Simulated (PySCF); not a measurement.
An unknown gives this computed stick spectrum. Method used: TDDFT PBE0/def2-SVPD, vertical, gas phase, core orbitals frozen in the response in PySCF. Geometries: GFN2-xTB, one conformer each.

```
state  E (eV)       f
   S1    5.13   0.120
   S2    5.31  0.0014
   S3    5.31   0.212
   S4    5.43  0.0012
   S5    5.61  0.0005
   S6    5.94  0.0001
```

Triplets computed (Tamm–Dancoff): 3.39, 4.28 eV.

Orbital energies (eV): HOMO-3 -8.50, HOMO-2 -8.33, HOMO-1 -7.49, HOMO -6.94, LUMO -1.25, LUMO+1 -0.15, LUMO+2 0.44.

Question: Which structure fits? All have the formula C6H5NOS.
A. `C#Cc1nsc(OC)c1`
B. `Oc1c[nH]c2ccsc12`
C. `C=Nc1csccc1=O`

Answer: A. Its S1, at 5.13 eV, is the highest among the candidates; the nearest of the others has S1 at 4.59 eV. S1 is HOMO→LUMO (88%). Löwdin shares by element: HOMO sulfur 23%, nitrogen 20%, carbon 12% or more, oxygen 11% (atoms not listed hold the other 34%); LUMO carbon 29% or more, nitrogen 22%, sulfur 18% (atoms not listed hold the other 31%). At the same level the other candidates give, for their lowest levels:
- `Oc1c[nH]c2ccsc12`: 4.59 eV (f 0.001); 4.69 eV (f 0.189); 4.99 eV (f 0.000); 5.26 eV (f 0.001); 5.26 eV (f 0.104); T1 3.25 eV; HOMO -5.61, LUMO -0.32 eV
- `C=Nc1csccc1=O`: 3.68 eV (f 0.041); 3.77 eV (f 0.027); 4.27 eV (f 0.082); 4.78 eV (f 0.047); 4.98 eV (f 0.019); T1 2.68 eV; HOMO -6.42, LUMO -1.73 eV

Shape of the structure used: `[CH:1]#[C:2][c:3]1[cH:4][c:5]([O:6][CH3:7])[s:8][n:9]1`: C4–C5–O6–C7 0°.

Cost: 3 timed runs behind this (TDDFT PBE0/def2-SVPD; inputs of 14 atoms) took 43 to 66 s of wall time each, on one thread of Arm Neoverse V1 or Intel Xeon Platinum 8259CL. The hosts were shared with other jobs, which can slow a run.
